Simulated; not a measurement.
K, 19 electrons, occupied as [Ar] 4s1.

Calculated with a radial shooting solver on a logarithmic mesh with Libxc functionals: non-relativistic Kohn-Sham, LDA (Slater exchange, Perdew-Wang correlation), spin-polarised, spherical densities, point nucleus; open shells are filled with parallel spins first.

Energy parts (Ry):
total: -1196.39836
kinetic: 1194.35493
electron-nucleus: -2842.31543
Hartree: 514.86394
exchange-correlation: -63.30179

Orbitals (lengths in bohr, moments of r in powers of bohr; r(max) is where P^2 peaks):
orbital  occ.  eigenvalue (Ry)      <r^4>   r(max)      <r>
1s up       1        -256.8242  0.0002066  0.05365  0.08174
1s down     1        -256.8230  0.0002066  0.05365  0.08174
2s up       1        -25.67209    0.05873   0.3211   0.3914
2s down     1        -25.67086    0.05872   0.3211   0.3914
2p up       3        -20.56174    0.04953   0.2633   0.3520
2p down     3        -20.56061    0.04952   0.2633   0.3520
3s up       1         -2.55934      6.012    1.081    1.278
3s down     1         -2.55603      5.957    1.081    1.276
3p up       3         -1.38412      11.50    1.155    1.442
3p down     3         -1.37890      11.15    1.154    1.436
4s up       1         -0.19229       1201    4.028    4.841
4s down     0         -0.14579       1544    4.042    5.047
4p up       0         -0.07154       4429    5.501    6.632
4p down     0         -0.03860       8996    6.139    7.681

The highest occupied level is 4s up at -2.616 eV. Virial ratio -V/T = 2.00171. The electron density at the nucleus is 4516 e/bohr^3. Summed over all electrons, <r^2> = 46.87 bohr^2, which gives a Langevin (diamagnetic) susceptibility term of -37.1 x 10^-6 cm^3/mol. For comparison, the ionisation energy in NIST's Atomic Spectra Database is 4.341 eV (measured). In exact Kohn-Sham theory the highest level is minus the ionisation energy, but local and semilocal functionals leave it too shallow, through self-interaction and a potential that decays too fast; potentials with the right tail come closer. Spin moment in Bohr magnetons: 1. The density falls to 0.001 e/bohr^3 at r = 4.45 bohr.

Run time: the run behind this took 0.12 s of wall time on one thread (processor not recorded).
